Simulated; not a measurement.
Question: The curium ion Cm11+ is in [Hg] 5f5. Method: non-relativistic Kohn-Sham, PBE, spin-polarised, spherical densities, point nucleus; computed with a radial shooting solver on a logarithmic mesh with Libxc functionals. Open shells are filled with parallel spins first. One electron is removed from 6s, 5p, 5d, 5f in turn, with full relaxation. Which removal costs least, and what does each cost?

Answer: 5f 181.29 eV; 6s 185.17 eV; 5d 296.10 eV; 5p 395.08 eV. The 5f electron leaves first.

Run times: 5 timed runs behind this took 0.17 to 0.18 s of wall time each (median 0.18 s), on one thread (processor not recorded).
